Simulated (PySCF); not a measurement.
The aim was a calculation of CH3Se2 (SMILES C[Se][Se]), doublet, geometry from GFN2-xTB with CASSCF(5,6)/STO-3G (PySCF).

The PySCF input:
```python
from pyscf import gto, scf, mcscf
import numpy

mol = gto.Mole()
mol.atom = '''
    C    -2.116281   -0.417174    0.061035
    Se   -0.552979    0.773666   -0.088717
    Se    1.137525   -0.644959    0.070260
    H    -2.078830   -0.929308    1.018949
    H    -3.009534    0.195502   -0.006733
    H    -2.088504   -1.139172   -0.750897
'''
mol.basis = 'sto-3g'
mol.charge = 0
mol.spin = 1
mol.verbose = 4
mol.build()

mf = scf.ROHF(mol)
mf.kernel()
mc = mcscf.CASSCF(mf, 6, 5)
mc.fix_spin_(ss=0.75)
mc.max_cycle_macro = 1
mc.kernel()
occ = numpy.linalg.eigvalsh(mc.fcisolver.make_rdm1(mc.ci, mc.ncas, mc.nelecas))[::-1]
ss = mc.fcisolver.spin_square(mc.ci, mc.ncas, mc.nelecas)[0]
print('natural occupations', occ.round(4), ' <S^2>', round(ss, 4))
```

Output, abridged:

```
CAS (3e+2e, 6o), ncore = 36, nvir = 2
max_cycle_macro = 1
max_cycle_micro = 4
conv_tol = 1e-07
conv_tol_grad = None
orbital rotation max_stepsize = 0.02
orbital rotation threshold for CI restart = 0.01
augmented hessian ah_max_cycle = 30
augmented hessian ah_conv_tol = 1e-12
augmented hessian ah_linear dependence = 1e-14
augmented hessian ah_level shift = 1e-08
augmented hessian ah_start_tol = 2.5
augmented hessian ah_start_cycle = 3
augmented hessian ah_grad_trust_region = 3
kf_trust_region = 3
kf_interval = 4
ci_response_space = 4
ci_grad_trust_region = 3
with_dep4 0
natorb = False
canonicalization = True
sorting_mo_energy = False
ao2mo_level = 2
internal_rotation = False
******** <class 'pyscf.fci.addons.SpinPenaltyFCISolver'> ********
max. cycles = 50
conv_tol = 1e-08
davidson only = True
linear dependence = 1e-12
level shift = 0.001
max iter space = 12
nroots = 1
pspace_size = 400
spin = None
CASCI E = -4786.27853754098  S^2 = 0.7500000
Set conv_tol_grad to 0.000316228
macro iter   1 ( 21 JK    4 micro), CASSCF E = -4786.28079109896  dE = -2.25355798e-03  S^2 = 0.7500000
               |grad[o]|=0.00664  |grad[c]|=0.044  |ddm|=0.0399  |maxRot[o]|=0.159
1-step CASSCF not converged,   1 macro ( 21 JK   4 micro) steps
CASSCF canonicalization
Density matrix diagonal elements [1.99100655e+00 1.98751773e+00 1.00666970e+00 1.22132723e-02
 2.54986925e-03 4.28727523e-05]
CASSCF energy = -4786.28079109896
CASCI E = -4786.28079109896  E(CI) = -4.48655748628971  S^2 = 0.7500000
natural occupations [1.9919e+00 1.9880e+00 1.0058e+00 1.2400e-02 1.9000e-03 0.0000e+00]  <S^2> 0.75
```

What went wrong, and how is it mended?

max_cycle_macro is too small. The run doesn't converge: `1-step CASSCF not converged,   1 macro ( 21 JK   4 micro) steps`. Mend: leave the default.
```diff
 mc.fix_spin_(ss=0.75)
-mc.max_cycle_macro = 1
 mc.kernel()
```
The mended run converges to -4786.29631 Eh.
